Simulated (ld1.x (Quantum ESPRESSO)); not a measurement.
**Sc: TM pseudisation with PBE, scalar-relativistic reference atom.**

```
Element                 : scandium
Generator               : ld1.x (Quantum ESPRESSO) 7.5
Type                    : norm-conserving Troullier–Martins (Kleinman–Bylander form)
Functional              : PBE
Relativity              : scalar-relativistic
Frozen core             : [Ne]
Valence charge          : 11
Reference configuration : 3s2 3p6 3d1 4s2 4p0
Partial waves           : 3p (bound): rc 1.65 bohr; 3d (bound): rc 1.75 bohr; 3s (bound): rc 1.25 bohr
Local potential         : the s channel
Core correction         : Bessel-smoothed model core inside 1.30 bohr
```

Occupied shells without a wave of their own: 4s. They enter only through the test configuration that unscreens the potential, and ld1.x also counts them in the model core charge.

All-electron outer shells of the reference configuration (PBE, scalar-relativistic, ld1.x):

```tsv
shell	level (eV)	outermost node (bohr)	outermost maximum (bohr)
2s	-474.33	0.10	0.28
2p	-388.26	–	0.23
3s	-55.04	0.42	0.92
3p	-33.63	0.39	0.97
4s	-4.18	1.33	3.14
3d	-3.23	–	1.10
4p	-1.47	1.49	4.03
```

**Question.** Estimate the cutoffs (Ry, on a coarse ladder) from which the occupation-weighted sum of valence levels, in a spherical-Bessel basis at the reference potential, stays within 10 and 1 mRy of its value at 400 Ry.

**Answer.** 80 Ry and 110 Ry.

**Question.** Does the potential have ghost states?

**Answer.** No extra level below or beside the all-electron valence levels (p, d, s, f tested).

**Question.** Which valence shell sets the plane-wave cutoff?

**Answer.** 3s: its level needs 100 Ry to come within 1 mRy, against 70 Ry for 3d.

**Question.** Tests: 3s2 3p6 3d1 4s1 4p0; 3s2 3p6 3d1 4s0 4p0; 3s2 3p6 3d0 4s0 4p0; 3s2 3p6 3d1 4s0 4p1; 3s2 3p6 3d0 4s2 4p1; 3s2 3p6 3d1 4s1 4p1; 3s2 3p5 3d1 4s2 4p0. Which has the largest error in its energy relative to the reference configuration, and how large is it?

**Answer.** 3s2 3p6 3d0 4s0 4p0, with -1336 meV (all-electron minus pseudo) on +44.54 eV.

ld1.x takes every shell without a wave as core, so the model core holds the 4s electrons as well and exchange and correlation see them twice. This cancels in the reference configuration, but the file is broken for other ones, and its errors say nothing about a proper core correction.

Time and hardware: the run behind this needed 1.1 s of wall time on one thread (processor not recorded).
